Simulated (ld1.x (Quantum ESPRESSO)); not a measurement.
**Logarithmic derivatives: H (Z = 1), TM**

ld1.x (Quantum ESPRESSO) 7.5 input, shortened:

```
&input
   title='H', zed=1., rel=1, dft='PBESOL', iswitch=3,
   config='1s0.75 2p-2'
 /
 &inputp
   pseudotype=2, tm=.true., lloc=-1, rcloc=0.70,
   nlcc=.false.
 /
2
1S  1  0   0.75   0.00  0.80  0.80  0.0
2P  2  1  -2.00   0.35  0.75  0.75  0.0
 &test
   configts(1)='1s0.75'
 /
```

The phase is arctan(r·u′/u) with u = r·R(r), unwrapped; energies in Ry, scanned from -3 to 5 Ry. A pole is an energy at which the radial function vanishes at the test radius. The pseudo phase is shifted by a multiple of π to meet the all-electron one at the reference energy, and phase errors are pseudo minus all-electron; the curves can meet again beyond the range given. Levels narrower than the energy grid can be missing from the lists of poles.

```tsv
channel	radius (bohr)	reference energy (Ry)	poles, all-electron	poles, pseudo	unbroken range about the reference energy with phases within 0.05 rad	phase error 1 Ry above the reference energy (rad)
s	0.90	-0.68	none	none	the whole range	+0.000
p	0.90	0.35	none	none	the whole range	+0.000
```

Phases in the s channel:

```csv
E (Ry),all-electron,pseudo
-3.00,0.764,0.764
-2.52,0.678,0.678
-2.04,0.571,0.571
-1.56,0.437,0.437
-1.08,0.269,0.269
-0.60,0.066,0.066
-0.12,-0.163,-0.163
0.36,-0.399,-0.399
0.84,-0.618,-0.618
1.32,-0.805,-0.805
1.80,-0.958,-0.957
2.28,-1.080,-1.079
2.76,-1.177,-1.176
3.24,-1.256,-1.255
3.72,-1.321,-1.320
4.20,-1.375,-1.374
4.68,-1.421,-1.419
```

Time and hardware: the run behind this needed 0.36 s on one thread (processor not recorded).
